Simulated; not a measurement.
`CC(C)(C)[NH][Zr]([F])([F])[F]` + H₂S → `[F][Zr]([F])([F])[SH]` + tert-butylamine  (ligand exchange at a Zr–N bond)

Program: an electronic-structure code. Geometries: PBE0-D4/def2-TZVP. ΔE: electronic, gas phase. CCSD(T)/CBS adds triple-zeta CCSD(T) − MP2 to the extrapolated MP2 energy (def2 sets, frozen cores). This one scheme is used for every species. DFT in def2-TZVPP. def2 core potentials past Kr. For Zr outer-core shells are correlated without core-valence functions, which leaves a few kJ/mol of doubt a bond. One conformer a species, not always the lowest.

CCSD(T)/CBS gives -0.09 eV.

Question: Another level gave -0.18 eV. Which?
A. RPA@PBE/def2-TZVPP
B. ωB97X-V/def2-TZVPP
C. HF/def2-TZVPP
D. PBE-D4/def2-TZVPP

Answer: D. PBE-D4 -0.18, ωB97X-V -0.12, HF/def2-TZVPP -0.27, RPA@PBE/def2-TZVPP -0.03 eV.

Largest T1 diagnostic among the species: 0.018.

Leaving LDA and LC-ωPBE aside and taking each functional with its dispersion term where it has one, the values, not all of them listed here, spread over 0.12 eV, from B97M-V to CAM-B3LYP-D4. LDA lies +0.12 eV from PBE without D4. In def2-TZVPP, CCSD(T) changes the Hartree–Fock value by +0.21 eV (the triples alone add +0.01 eV) and MP2 changes it by +0.21 eV.

CCSD(T)/CBS has its own doubt, a few kJ/mol and more with outer-core shells, so smaller differences from it don't rank the levels.

Wall times of runs on species here (3 to 19 atoms): PBE-D4/def2-TZVPP single point (4 runs), 0.2 to 13 s each on 2 to 5 threads, plus one NVIDIA H100 GPU for one of the runs; PBE0-D4/def2-TZVP vibrational analysis (3 runs), 2.9 s to 5.1 min each on 2 to 4 threads. The processor was AMD EPYC 7R13 (where recorded). Some hosts and some GPUs were shared with other jobs. The program was a development build.
